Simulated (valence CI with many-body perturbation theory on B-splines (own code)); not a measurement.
## Which ion has this spectrum?

A relativistic CI+MBPT calculation for an atom or ion with 71 electrons gives these levels (cm⁻¹):

```
   J  Parity       E     g
 3/2    even       0  0.75
 5/2    even  287493  1.06
 3/2    even  300828  1.16
 1/2    even  315324  1.79
 9/2    even  315350  1.03
 7/2    even  315851  1.04
 5/2    even  376315  1.21
 7/2    even  597891  1.14
 9/2    even  612299  1.13
 3/2    even  621770  1.10
 1/2    even  629503  1.54
 5/2    even  630260  1.34
11/2    even  636814  1.09
 7/2    even  656733  1.08
```

The energies are calculated, and their last digits are not significant.

**Question.** Which is it?
A. Hs37+
B. Ds39+
C. Nh42+
D. Rg40+

**Answer.** D. Rg40+, ground level (5d3/2^3) J=3/2.

Run time: the calculation behind this took 47 s (wall time) on one thread of Intel Xeon at 2.3 GHz. The host was shared, so the time is rough.
